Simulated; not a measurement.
Values are calculated unless marked as measured or tabulated.
U, configuration [Rn] 5f3 6d1 7s2 (the NIST ground configuration). Code: a radial shooting solver on a logarithmic mesh with Libxc functionals. Model: scalar-relativistic Kohn-Sham, BLYP, spin-unpolarised, spherical densities, finite nucleus; Fermi nuclear charge, rms radius 5.8571 fm.

Unscreened Slater integrals over Kohn-Sham orbitals (eV). Empty in this configuration: 7p.

F0(6d,6d): 7.5223
F2(6d,6d): 3.7900
F4(6d,6d): 2.4581
F0(6d,5f): 9.5074
F2(6d,5f): 3.0933
F4(6d,5f): 1.6668
G1(6d,5f): 2.1526
G3(6d,5f): 1.4906
G5(6d,5f): 1.0902
F0(6d,7s): 6.5643
G2(6d,7s): 2.6517
F0(6d,6p): 9.2722
F2(6d,6p): 3.9754
G1(6d,6p): 4.0588
G3(6d,6p): 2.5222
F0(6d,7p): 4.7700
F2(6d,7p): 1.7542
G1(6d,7p): 1.3408
G3(6d,7p): 0.91005
F0(5f,5f): 16.760
F2(5f,5f): 8.0959
F4(5f,5f): 5.2033
F6(5f,5f): 3.7898
F0(5f,7s): 7.5940
G3(5f,7s): 0.56694
F0(5f,6p): 14.546
F2(5f,6p): 6.7282
G2(5f,6p): 4.9464
G4(5f,6p): 3.5557
F0(5f,7p): 5.1205
F2(5f,7p): 0.77034
G2(5f,7p): 0.20307
G4(5f,7p): 0.17538
F0(7s,7s): 6.0302
F0(7s,6p): 7.4595
G1(7s,6p): 0.69452
F0(7s,7p): 4.6023
G1(7s,7p): 2.3367
F0(6p,6p): 13.453
F2(6p,6p): 7.3352
F0(6p,7p): 5.0684
F2(6p,7p): 0.95028
G0(6p,7p): 0.14736
G2(6p,7p): 0.20009
F0(7p,7p): 3.9169
F2(7p,7p): 2.0713

Derived for the open shells (J is the average intra-shell exchange parameter used in DFT+U). 5f: F4/F2 = 0.643, F6/F2 = 0.468, J = (286 F2 + 195 F4 + 250 F6)/6435 = 0.6647 eV. 6d: Racah B = F2/49 - 5 F4/441 = 0.04948 eV, C = 35 F4/441 = 0.1951 eV, C/B = 3.94, F4/F2 = 0.649, J = (F2 + F4)/14 = 0.4463 eV.

The calculation behind this took 0.16 s of wall time on one thread (processor not recorded).
